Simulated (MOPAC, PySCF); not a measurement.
[Zr(formamidinato)(Cl)3], neutral singlet in the gas phase. 

Cartesian coordinates (Å):
```xyz
10

Zr     0.3096     0.2171     0.0170
C      2.3970     1.7836     0.5762
N      1.5203     1.3533     1.4850
N      2.0576     1.4513    -0.6648
H      3.3226     2.3468     0.8353
H      1.7006     1.4996     2.4795
H      2.6923     1.6692    -1.4350
Cl     0.8634    -1.4351    -1.5872
Cl    -1.5503     1.4660    -0.6781
Cl    -0.4170    -1.1533     1.8147
```
Charge 0, spin multiplicity 1.

All levels are single points at this geometry (BP86-D3(BJ)/def2-SVP); Pople sets use spherical d functions. Orbital energies aren't observables, and empty levels follow the basis.

PBE/6-31G* (LANL2DZ on Zr) in PySCF gives gap (eV) = 3.19.

**Question.** Estimate the gap (eV) from each of these levels: TPSSh-D3(BJ)/def2-TZVP in PySCF; B3LYP/6-31G* (LANL2DZ on Zr) in PySCF; M06-2X/6-31G* (LANL2DZ on Zr) in PySCF; SVWN5/6-31G* (LANL2DZ on Zr) in PySCF; PM7 in MOPAC.

**Answer.** 
| level | gap (eV) |
|---|---|
| TPSSh-D3(BJ)/def2-TZVP in PySCF | 4.44 |
| B3LYP/6-31G* (LANL2DZ on Zr) in PySCF | 4.78 |
| M06-2X/6-31G* (LANL2DZ on Zr) in PySCF | 7.23 |
| SVWN5/6-31G* (LANL2DZ on Zr) in PySCF | 3.19 |
| PM7 in MOPAC | 9.71 |
